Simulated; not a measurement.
Kinetic energies: the exact non-interacting value of the Kohn-Sham orbitals and orbital-free approximations, in hartree. Species: Zr4+ [Kr]; Ba2+ [Xe]; Ti11+ [Ne] 3s1; N6+ 1s1; Ir4+ [Xe] 4f14 5d5. All-electron calculation, non-relativistic Kohn-Sham, exchange-only B88, spin-polarised, spherical densities, point nucleus. Program: a radial shooting solver on a logarithmic mesh with Libxc functionals. Every spin shell is full or empty, so the densities are truly spherical. Functionals are evaluated on that one density, not self-consistently.

exact: Zr4+ 3536.29; Ba2+ 7883.05; Ti11+ 801.394; N6+ 24.4814; Ir4+ 16803.1
Thomas-Fermi: Zr4+ 3335.9; Ba2+ 7476.8; Ti11+ 746.57; N6+ 22.443; Ir4+ 16014
TF + vW: Zr4+ 4920.6; Ba2+ 10634; Ti11+ 1218.9; N6+ 46.925; Ir4+ 22045
LC94: Zr4+ 3538.8; Ba2+ 7885.8; Ti11+ 804.43; N6+ 25.039; Ir4+ 16803
revAPBEK: Zr4+ 3548.3; Ba2+ 7902.7; Ti11+ 808.00; N6+ 25.219; Ir4+ 16831
LKT: Zr4+ 4277.6; Ba2+ 9329.0; Ti11+ 1041.1; N6+ 39.818; Ir4+ 19515
PG1: Zr4+ 4121.1; Ba2+ 9016.2; Ti11+ 996.19; N6+ 38.026; Ir4+ 18918
DePristo-Kress: Zr4+ 3534.3; Ba2+ 7872.0; Ti11+ 804.17; N6+ 25.206; Ir4+ 16767
Ernzerhof: Zr4+ 3523.4; Ba2+ 7848.1; Ti11+ 804.67; N6+ 26.127; Ir4+ 16720

Run times: 5 timed runs behind this took 0.06 to 0.3 s of wall time each (median 0.19 s), on one thread (processor not recorded).
